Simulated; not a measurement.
All-electron atom: the neptunium ion Np+ in [Rn] 5f4 6d0.5 7s1 7d0.5 (fractional occupations, a model configuration). All-electron calculation, Dirac Kohn-Sham, PBE, spin-unpolarised, spherical densities, point nucleus; open shells are shared between the two j in proportion to 2j + 1. Program: a radial shooting solver on a logarithmic mesh with Libxc functionals.

Normalised radial functions P(r) = r R(r) (large component), r in bohr:

r	5f7/2	7p3/2
0.003552	0.0000	0.0041
0.004202	0.0000	0.0054
0.00497	0.0000	0.0072
0.005927	0.0000	0.0095
0.007011	0.0000	0.0124
0.00836	0.0001	0.0161
0.00989	0.0001	0.0205
0.0117	0.0002	0.0256
0.01395	0.0004	0.0318
0.0165	0.0007	0.0382
0.01968	0.0013	0.0449
0.02328	0.0023	0.0505
0.02754	0.0041	0.0541
0.03283	0.0073	0.0541
0.03884	0.0125	0.0489
0.04632	0.0214	0.0363
0.05479	0.0351	0.0169
0.06533	0.0572	-0.0100
0.07728	0.0882	-0.0382
0.09142	0.1311	-0.0626
0.109	0.1900	-0.0749
0.129	0.2575	-0.0664
0.1538	0.3331	-0.0326
0.1819	0.3977	0.0175
0.2152	0.4375	0.0697
0.2566	0.4311	0.1031
0.3035	0.3618	0.0949
0.3619	0.2148	0.0391
0.4282	0.0110	-0.0431
0.5105	-0.2439	-0.1230
0.6039	-0.4902	-0.1549
0.7144	-0.6993	-0.1206
0.8519	-0.8437	-0.0195
1.008	-0.8954	0.1051
1.202	-0.8660	0.2142
1.422	-0.7780	0.2561
1.682	-0.6545	0.2163
2.005	-0.5110	0.0920
2.372	-0.3792	-0.0780
2.828	-0.2596	-0.2673
3.346	-0.1691	-0.4174
3.958	-0.1019	-0.5050
4.72	-0.0543	-0.5133
5.583	-0.0265	-0.4495
6.657	-0.0108	-0.3387
7.875	-0.0040	-0.2267
9.391	-0.0011	-0.1235
11.11	-0.0003	-0.0557
13.14	0.0000	-0.0199
15.67	0.0000	-0.0051
18.54	0.0000	-0.0010
22.1	0.0000	-0.0001
26.15	0.0000	0.0000

5f7/2: eigenvalue -12.138 eV, 1 radial node at r = 0.432 bohr, <r> = 1.41 bohr, 90 % of the charge inside 2.29 bohr. 7p3/2 (empty): eigenvalue -6.178 eV, 5 radial nodes at r = 0.0614, 0.172, 0.393, 0.875, 2.20 bohr, <r> = 5.01 bohr, 90 % of the charge inside 7.28 bohr.

The run behind this took 0.29 s (wall time) on one thread (processor not recorded).
